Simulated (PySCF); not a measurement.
C2H6ClFSi2, SMILES F[C@H]1C[SiH2][Si@H]1Cl. Atoms are numbered in the order given.

```xyz
12

F      0.3952    -2.3024    -0.4531
C     -0.1398    -1.0978    -0.8671
C     -1.5338    -0.7995    -0.2811
Si    -1.5297     1.1198    -0.4603
Si     0.7436     0.5494    -0.3841
Cl     1.4066     0.4564     1.5913
H     -0.2083    -1.1182    -1.9743
H     -1.5097    -1.0152     0.8013
H     -2.3528    -1.3819    -0.7304
H     -2.1747     1.8706     0.6495
H     -2.0450     1.5937    -1.7768
H      1.8680     1.0286    -1.2327
```

Geometry: B3LYP-D3(BJ)/def2-SVP. The structure was generated by enumeration; whether it is a known compound was not checked.

Vertical ionisation energy (IE) and electron affinity (EA) in eV. Rows of orbital energies are one-electron estimates. Where ΔSCF, EOM or ADC give a negative EA the extra electron is unbound and the value depends on the basis.

| level | IE | EA |
|---|---|---|
| −ε(HOMO), −ε(LUMO), M06-2X/def2-TZVP (PySCF) | 8.65 | -0.04 |
| −ε(HOMO), −ε(LUMO), PBE/def2-TZVP (PySCF) | [?] | [?] |

**Question.** Some entries are withheld; supply them. (The exact figures need the calculation; the answer reports its results.)

**Answer.** 
- −ε(HOMO), −ε(LUMO), PBE/def2-TZVP (PySCF), IE: 6.41
- −ε(HOMO), −ε(LUMO), PBE/def2-TZVP (PySCF), EA: 1.70
